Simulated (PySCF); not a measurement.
**MP2, SCS-MP2 and SOS-MP2 from spin components**

System: toluene (C7H8), singlet, geometry from GFN2-xTB. Level: PySCF with MP2/STO-3G. Sums are taken with unrounded values, so a last digit can differ.

Here is a job for PySCF.
```python
from pyscf import gto, scf, mp

mol = gto.Mole()
mol.atom = '''
    C    -2.400861   -0.093333    0.002877
    C    -0.903103   -0.032131    0.012584
    C    -0.149055   -1.188040    0.173211
    C     1.233345   -1.138534    0.161799
    C     1.883899    0.071158   -0.011041
    C     1.142750    1.228930   -0.172474
    C    -0.239818    1.175935   -0.160642
    H    -2.831019    0.854668    0.317638
    H    -2.761195   -0.881127    0.660799
    H    -2.757855   -0.308135   -1.005167
    H    -0.651361   -2.135614    0.309675
    H     1.804901   -2.046489    0.290024
    H     2.963253    0.111465   -0.018222
    H     1.643108    2.177214   -0.306473
    H    -0.812778    2.084109   -0.286158
'''
mol.basis = 'sto-3g'
mol.charge = 0
mol.spin = 0
mol.verbose = 4
mol.build()

mf = scf.RHF(mol)
mf.kernel()

pt = mp.MP2(mf)
pt.kernel()
print('E(MP2) = %.10f' % pt.e_tot)
mf.analyze()
```

It gave an SCF energy of -266.474972 Eh, a same-spin correlation energy of -0.077391 Eh and an opposite-spin one of -0.320996 Eh.

Q: Work out the MP2, SCS-MP2 (6/5 and 1/3) and SOS-MP2 (1.3 and 0) correlation and total energies.

A: MP2: -0.320996 + (-0.077391) = -0.398387 Eh, total -266.873359 Eh, as the program printed. SCS-MP2: 1.2 × (-0.320996) + (-0.077391)/3 = -0.410992 Eh, total -266.885965 Eh. SOS-MP2: 1.3 × (-0.320996) = -0.417295 Eh, total -266.892267 Eh. Opposite spins carry 81 % of the MP2 correlation; same-spin pairs are already kept apart by exchange.
